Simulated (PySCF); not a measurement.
C₂H₇BO₃ (SMILES CCOB(O)O), singlet, at a GFN2-xTB geometry, with bond 13-8 at 1.8 times its length.

Here is a job for PySCF.
```python
from pyscf import gto, scf, mcscf
import numpy

mol = gto.Mole()
mol.atom = '''
    B     0.003580    0.940789   -0.036275
    O     0.352239    2.070749   -0.714206
    H    -0.231186    2.822124   -0.617471
    O    -1.117430    0.847132    0.752054
    H    -1.653638    1.634640    0.826918
    O     0.841894   -0.107552   -0.165884
    C     0.599711   -1.356552    0.455207
    C    -0.379422   -2.204843   -0.347973
    H     1.574118   -1.851513    0.514334
    H     0.210330   -1.199044    1.467060
    H    -0.011847   -2.336187   -1.362309
    H    -0.495054   -3.178680    0.120207
    H    -2.119231   -1.313318   -0.417292
'''
mol.basis = 'sto-3g'
mol.charge = 0
mol.spin = 0
mol.verbose = 4
mol.build()

mf = scf.RHF(mol)
mf.kernel()
mc = mcscf.CASSCF(mf, 3, 2)
mc.fix_spin_(ss=0.0)
mc = mc.newton()
mc.kernel()
occ = numpy.linalg.eigvalsh(mc.fcisolver.make_rdm1(mc.ci, mc.ncas, mc.nelecas))[::-1]
ss = mc.fcisolver.spin_square(mc.ci, mc.ncas, mc.nelecas)[0]
print('natural occupations', occ.round(4), ' <S^2>', round(ss, 4))
```

Problem. Predict the SCF-reference Mulliken (on the basis functions themselves) charges in atom order from CASSCF(2,3)/STO-3G (PySCF).

Solution. B1 0.60, O2 -0.40, H3 0.20, O4 -0.41, H5 0.20, O6 -0.35, C7 0.02, C8 -0.09, H9 0.07, H10 0.07, H11 0.07, H12 0.06, H13 -0.03

Problem. Give the nuclear repulsion energy at the level CASSCF(2,3)/STO-3G.

Solution. 239.5374 Eh

Problem. What is the computed total energy (CASSCF(2,3)/STO-3G)?

Solution. -324.8083 Eh

Problem. Predict the SCF-reference HOMO energy from CASSCF(2,3)/STO-3G.

Solution. -7.92 eV
